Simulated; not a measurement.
Starting geometry of a relaxation: [CCl2]+, start shape: linear; pre-relaxed with frozen-core MP2/def2-TZVP. The geometry shown is the pre-relaxed one.

```xyz
3

C      0.0000     0.0000     0.0000
Cl     0.0000     0.0000     1.5493
Cl     0.0000     0.0000    -1.5493
```
Charge +1, spin multiplicity 2.

Question: Where does a relaxation with frozen-core CCSD(T)/def2-TZVP, unrestricted take it?

Answer: After 4 energy evaluations the energy has fallen by 0.75 kJ/mol and the intended bonds are there, in a shape that is linear. The end point (D∞h): first-order saddle, 540i cm⁻¹. The lowest imaginary mode moves mainly C1. The symmetry of the start probably held the run here.
Followed downhill from there, the structure relaxes by a further 64.7 kJ/mol and now the bonds are those of the previous point, in a shape that is bent, 135° (now against before: sorted bond angles differing by up to 45°). The end point (C2v): minimum.

Final geometry:
```xyz
3

C      0.4488     0.0000     0.0000
Cl    -0.1583     0.0000     1.4745
Cl    -0.1583     0.0000    -1.4745
```

At the end point <S²> of the reference = 0.77. At the first point: This linear structure has bending modes that are not degenerate, as happens for one component of a Π or Δ state; one real determinant describes such a state only in part. At the first point: The multiplicity was held at 2; other spin states were not compared, and one may lie lower. Bonds are judged by distance (1.2 times the sum of covalent radii, 1.32 for bridging hydrogen, 1.5 where pieces are held stiffly; atoms across a flat four-ring of two O, N, S or halogen bridges, and doubly bridged s-block atoms, are not joined).
